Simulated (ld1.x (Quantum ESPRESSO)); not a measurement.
Debugging a pseudopotential input (bismuth, ld1.x (Quantum ESPRESSO) 7.5)

Command:

```bash
ld1.x < Bi.in > Bi.out
```

Input:

```
&input
   title='Bi', zed=83., rel=1, dft='PBE', iswitch=3,
   config='[Xe] 4f14 5d10 6s2 6p2',
   nld=3, rlderiv=1.95, eminld=-5.0, emaxld=5.0, deld=0.02
 /
 &inputp
   pseudotype=2, tm=.true., lloc=1,
   nlcc=.true., new_core_ps=.true.,
   file_pseudopw='Bi.UPF', file_wfcaegen='ae.wfc', file_wfcncgen='nc.wfc', file_beta='beta', file_chi='chi'
 /
2
6S  1  0   2.00   0.00  1.50  1.50  0.0
5D  3  2  10.00   0.00  1.80  1.80  0.0
6P  2  1   2.00   0.00  1.80  1.80  0.0
 &test
   configts(1)='5d10 6s2 6p2'
 /
```

Output:

```
Program LD1 v.7.5

 %%%%%%%%%%%%%%%%%%%%%%%%%%%%%%%%%%%%%%%%%%%%%%%%%%%%%%%%%%%%%%%%%%%%%%%%%%%%%%
     Error in routine ld1_setup (2):
     mismatch between lloc and l of the wavefunction chosen for local potential
 %%%%%%%%%%%%%%%%%%%%%%%%%%%%%%%%%%%%%%%%%%%%%%%%%%%%%%%%%%%%%%%%%%%%%%%%%%%%%%

     stopping ...
```

Problem. This input was made by a single change from one that runs to its end. What was changed?

Solution. The change: count of waves off by -1. The program refuses the input: "ld1_setup: mismatch between lloc and l of the wavefunction chosen for local potential".
